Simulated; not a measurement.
Reactions of C₃H₇AlSi (`[AlH2][C]1=C[SiH2]C1`).

Program: an electronic-structure code. Geometries: PBE0-D4/def2-TZVP. ΔE: electronic, gas phase. CBS: MP2 limit from def2 TZ/QZ plus the TZ coupled-cluster correction, frozen cores. This one scheme is used for every species. Functionals use def2-TZVPP. B3LYP here is the variant with VWN-RPA as its local correlation; programs differ in this. Each species was taken in one conformer, which may not be the lowest. Close contacts that the SMILES don't draw, and that count in the energies: Al···F 2.08 Å in `C=C(F)[SiH2][O][AlH2]`.

```json
{"reaction": "`[AlH2][C]1=C[SiH2]C1` + `N[SiH2]F` → `F[SiH2][NH][AlH2]` + `C1=C[SiH2]C1`", "CCSD(T)/CBS(def2) (kJ/mol)": "?"}
{"reaction": "`[AlH2][C]1=C[SiH2]C1` + H₂O → `[OH][AlH2]` + `C1=C[SiH2]C1`", "CCSD(T)/CBS(def2) (kJ/mol)": "-133"}
{"reaction": "`[AlH2][C]1=C[SiH2]C1` + `C=C=N` → `C=C=[N][AlH2]` + `C1=C[SiH2]C1`", "CCSD(T)/CBS(def2) (kJ/mol)": "?"}
{"reaction": "`[AlH2][C]1=C[SiH2]C1` + `C#CC#C` → `C#CC#[C][AlH2]` + `C1=C[SiH2]C1`", "CCSD(T)/CBS(def2) (kJ/mol)": "-64"}
{"reaction": "`[AlH2][C]1=C[SiH2]C1` + `C=C(F)[SiH2]O` → `C=C(F)[SiH2][O][AlH2]` + `C1=C[SiH2]C1`", "CCSD(T)/CBS(def2) (kJ/mol)": "-181"}
{"reaction": "`[AlH2][C]1=C[SiH2]C1` + `[SiH3]N[SiH3]` → `[AlH2][N]([SiH3])[SiH3]` + `C1=C[SiH2]C1`", "CCSD(T)/CBS(def2) (kJ/mol)": "-103"}
```

(1) Fill in the missing values. (Best estimate.)

Largest T1 diagnostic: 0.015, for `C=C=[N][AlH2]`.

Answers

(1) Computed: `[AlH2][C]1=C[SiH2]C1` + `N[SiH2]F` → `F[SiH2][NH][AlH2]` + `C1=C[SiH2]C1`: -100.3 kJ/mol; `[AlH2][C]1=C[SiH2]C1` + `C=C=N` → `C=C=[N][AlH2]` + `C1=C[SiH2]C1`: -115.5 kJ/mol.

Wall times of runs on species here (3 to 12 atoms): PBE0-D4/def2-TZVPP single point (14 runs), 0.2 to 4.7 s each; PBE0-D4/def2-TZVP vibrational analysis (11 runs), 0.8 s to 3.7 min each. They ran on 2 to 4 threads of various Arm Neoverse and Intel Xeon processors (where recorded). Some hosts were shared, so the times are rough. The program was a development build.
